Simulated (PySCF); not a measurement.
This PySCF input asks for the NMR shieldings of `InChI=1S/C4H9FO2Si/c5-3-1-2-4(6-3)7-8/h3-4H,1-2H2,8H3/t3-,4-/m0/s1`; the geometry comes from GFN2-xTB.

```python
import basis_set_exchange as bse
import numpy as np
from pyscf import gto, dft
from pyscf.prop import nmr

atoms = """
F    -0.488560   -1.527939    1.446350
C    -1.073017   -0.304381    1.176077
C    -1.795219   -0.375763   -0.179569
C    -1.080949    0.685651   -1.020250
C     0.233444    0.888494   -0.254190
O     1.187197    0.011137   -0.707441
Si    2.542036   -0.472902    0.069668
O    -0.108160    0.678932    1.100628
H    -1.716764   -0.099350    2.040391
H    -1.652672   -1.373313   -0.593277
H    -2.859568   -0.180120   -0.075264
H    -0.879135    0.357607   -2.036137
H    -1.643252    1.618389   -1.041090
H     0.619447    1.916162   -0.311252
H     3.374416    0.693545    0.382484
H     3.074281   -1.297449   -1.005234
H     2.259476   -1.206670    1.297121
"""
names = dict.fromkeys(["F", "C", "O", "Si", "H"], "pcSseg-1")
basis = {el: gto.basis.parse(bse.get_basis(n, elements=[el], fmt="nwchem")) for el, n in names.items()}
mol = gto.M(atom=atoms, basis=basis, charge=0, verbose=0)
mf = dft.RKS(mol, xc="PBE0")
mf.grids.level = 2
mf.grids.alignment = dft.numint.BLKSIZE   # the property module wants whole blocks of grid points
mf.conv_tol = 1e-9
mf.kernel()

calc = nmr.RKS(mf)   # GIAO
C = mf.mo_coeff
Co = C[:, mf.mo_occ > 0]
resp = mf.gen_response(singlet=True, hermi=2)
def vind(x):   # induced exchange potential for any number of trial vectors
    d = np.einsum("pi,xij,qj->xpq", C, 2 * x.reshape(-1, C.shape[1], Co.shape[1]), Co, optimize=True)
    return np.einsum("xpq,pi,qj->xij", resp(d - d.transpose(0, 2, 1)), C, Co, optimize=True).ravel()
mo1, _ = nmr.rhf.solve_mo1(calc, with_cphf=vind)
sigma = calc.kernel(mo1)
for i, s in enumerate(sigma):   # ppm
    print("%2d %-2s %9.2f" % (i, mol.atom_pure_symbol(i), np.trace(s) / 3))
```

Task: Give the expected output.

Result: 
```
 0 F     289.90
 1 C      67.45
 2 C     151.74
 3 C     148.84
 4 C      81.34
 5 O     258.51
 6 Si    389.13
 7 O     165.21
 8 H      25.40
 9 H      29.23
10 H      29.47
11 H      29.46
12 H      29.86
13 H      25.96
14 H      26.89
15 H      27.05
16 H      26.62
```

These numbers come from an equivalent density-fitted implementation of the same equations, which agrees with the script to about 0.01 ppm for H and up to a few tenths of a ppm for heavy atoms, so last digits may differ.

Task: Turn these shieldings into chemical shifts. Chemical shifts δ = σref − σ; $^{19}$F (170.95 ppm) vs CFCl3; TMS for $^{13}$C (186.93 ppm), $^{29}$Si (349.16 ppm), $^{1}$H (31.72 ppm); $^{17}$O (336.08 ppm) vs H2O, all at this level.

Result: Averaging equivalent atoms: F 0: -119.0; C 1: 119.5; C 4: 105.6; C 3: 38.1; C 2: 35.2; O 7: 170.9; O 5: 77.6; Si 6: -40.0; H 8: 6.32; H 13: 5.75; H 14/15/16: 4.86; H 9: 2.49; H 11: 2.26; H 10: 2.25; H 12: 1.86 ppm. Unscaled 19F shifts against computed CFCl3 carry errors that often reach 10 to 50 ppm. Experimental scales use liquid or dissolved standards, which lie at an offset from isolated H2O (liquid H2O: subtract about 36 ppm).

Size and cost of the density-fitted run: 188 basis functions, 36 s wall time on 1 thread of an Arm Neoverse V1, shared host; peak memory 0.77 GiB.
